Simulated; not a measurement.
Ideal-gas functions of BBrH₄SiSn, SMILES `Br[B]1[SiH2][SnH2]1` at 800 K and 1 bar, from a frequency run at PBE0-D4/def2-TZVP.

Molar mass 241.54 g/mol, point group C1 (symmetry number 1), electronic degeneracy 1, moments of inertia 184.802, 641.963, 816.825 u Å². Harmonic wavenumbers (cm⁻¹, unscaled): 106, 113, 175, 312, 321, 382, 399, 457, 467, 538, 694, 705, 910, 950, 1920, 1949, 2215, 2251.

Use S(trans) = R[1.5 ln M + 2.5 ln T − 1.1517]; rotational temperatures θ = 24.2544 K / I; S(rot) = R[ln(√π/σ · √(T³/θAθBθC)) + 1.5]; for each mode x = 1.438777 ν̃/T, S = R[x/(eˣ − 1) − ln(1 − e⁻ˣ)] and H = RT x/(eˣ − 1); 1 cm⁻¹ = 0.0119627 kJ/mol; R = 8.31446 J/(mol·K).

Question: By hand: the entropy, in J/(mol·K).

Answer: Translation 197.8. Rotation: θ = 0.1312, 0.0378, 0.0297 K, giving 137.3. Vibration, mode by mode: 22.11, 21.58, 17.96, 13.23, 13.00, 11.60, 11.25, 10.18, 10.01, 8.91, 6.99, 6.88, 5.09, 4.80, 1.21, 1.16, 0.78, 0.74, in all 167.5. Electronic 0.0. Sum 502.6 J/(mol·K).

Question: By hand: H − E and G − E in kJ/mol, counted from the electronic energy.

Answer: Zero-point energy ½ × 14864 × 0.0119627 = 88.9; thermal vibration 63.5; translation, rotation and pV give 4 RT = 26.6. H − E = 179.0 kJ/mol, and G − E = 179.0 − 800 × 502.6/1000 = -223.1 kJ/mol.

Vibration gives 33 % of the entropy, 43.7 J/(mol·K) of it from the modes under 150 cm⁻¹: soft modes count most, and the harmonic formula is weakest for them. The sum counts one conformer and one mirror image; others add a mixing term.

Wall times of runs on this molecule (8 atoms): PBE0-D4/def2-TZVP relaxation, 18 s; PBE0-D4/def2-TZVP vibrational analysis, 76 s. They ran on 4 threads of Intel Xeon 6975P-C. The hosts were shared, so the times are rough. The program was a development build.
